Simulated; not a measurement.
Mulliken charges of `SS[SiH]1CO1` from ωB97M-V/def2-TZVPP (PBE0-D4/def2-TZVP geometry).

```
atom   x (Å)   y (Å)   z (Å)  charge (e)
  S1  -0.373   2.382   0.573      -0.113
  S2   1.479   1.550   0.207      -0.135
 Si3   0.913  -0.466  -0.125       0.458
  C4  -0.675  -1.191   0.308      -0.185
  O5  -0.384  -0.783  -1.096      -0.391
  H6  -0.744   2.556  -0.708       0.144
  H7   2.157  -1.235  -0.345      -0.019
  H8  -0.819  -2.264   0.411       0.121
  H9  -1.465  -0.594   0.757       0.120
```

Task: By hand: the dipole of these point charges (1 e Å = 4.8032 D).

Result: Σ q r = (0.113, -0.119, 0.267) e Å, of length 0.313 e Å = 1.50 D.

Task: How does the dipole of the full density compare? (Estimate.)

Result: Computed: (0.058, -0.029, 0.149) e Å, 0.78 D; the point charges give 1.92 times that, at 12° from its direction.

Point charges leave out the atoms' own dipoles, such as those of lone pairs, and Mulliken's split depends on the basis, so the two needn't agree.

Wall times of runs on this molecule (9 atoms): PBE0-D4/def2-TZVPP single point, 4.3 s; B97M-V/def2-TZVPP single point, 12 s; wB97M-V/def2-TZVPP single point, 15 s; PBE0-D4/def2-TZVP relaxation, 49 s; PBE0-D4/def2-TZVP vibrational analysis, 2.8 min. They ran on 4 threads (processor not recorded). The program was a development build.
